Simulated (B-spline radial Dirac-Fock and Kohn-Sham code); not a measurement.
**X-ray scattering factor of Cf⁹⁴⁺**

System: Cf⁹⁴⁺ in the configuration [He] 2s2.

The run's input, task.json:

```json
{"items": [{
  "Z": 98,
  "q": 94,
  "cfg": [[1, 0, 2], [2, 0, 2]],
  "A": 251,
  "rrms": 5.8435,
  "do": ["scatter"],
  "s": [0.0, 0.05, 0.1, 0.15, 0.2, 0.25, 0.3, 0.35, 0.4, 0.45, 0.5, 0.6, 0.7, 0.8, 0.9, 1.0, 1.1, 1.2, 1.4, 1.6, 1.8, 2.0, 2.5, 3.0, 3.5, 4.0, 5.0, 6.0],
  "pz": [0, 0.1, 0.2, 0.3, 0.4, 0.5, 0.6, 0.8, 1.0, 1.2, 1.4, 1.6, 1.8, 2.0, 2.5, 3.0, 4.0, 5.0, 7.0, 10.0, 15.0, 20.0, 30.0, 40.0, 60.0, 100.0],
  "hv_scatter": [1000, 5000, 8047.8, 20000, 50000, 100000, 200000, 1000000]
}]}
```

Run with: `python xray_run.py task.json out`

Calculated with an atomic code on a B-spline grid, using Dirac-Fock densities. f₀ is the Fourier transform of the spherical electron density, S the Waller-Hartree incoherent function, and s = sin θ/λ. The electron scattering factor follows from the Mott-Bethe formula f_e = 0.023934 Å⁻¹·(Z − f₀)/s².

```
s (Å⁻¹)     f₀      S  f_e (Å)
      0  4.000  0.000        –
   0.05  4.000  0.000  899.920
    0.1  4.000  0.001  224.981
   0.15  3.999  0.002   99.992
    0.2  3.998  0.004   56.246
   0.25  3.997  0.006   35.998
    0.3  3.996  0.008   24.999
   0.35  3.994  0.011   18.367
    0.4  3.993  0.015   14.062
   0.45  3.991  0.019   11.111
    0.5  3.988  0.023    9.000
    0.6  3.983  0.033    6.251
    0.7  3.977  0.045    4.593
    0.8  3.970  0.059    3.516
    0.9  3.962  0.074    2.779
      1  3.954  0.092    2.251
    1.1  3.944  0.110    1.860
    1.2  3.934  0.131    1.563
    1.4  3.910  0.176    1.149
    1.6  3.884  0.227    0.880
    1.8  3.854  0.283    0.695
      2  3.821  0.344    0.564
    2.5  3.727  0.514    0.361
      3  3.617  0.701    0.251
    3.5  3.496  0.896    0.185
      4  3.367  1.092    0.142
      5  3.093  1.460    0.091
      6  2.819  1.769    0.063
```

f₀ starts at the number of electrons, 4. The sum of ⟨r²⟩ over the electrons is 0.006347 bohr². For an ion f_e diverges as s goes to zero, because of the net charge.
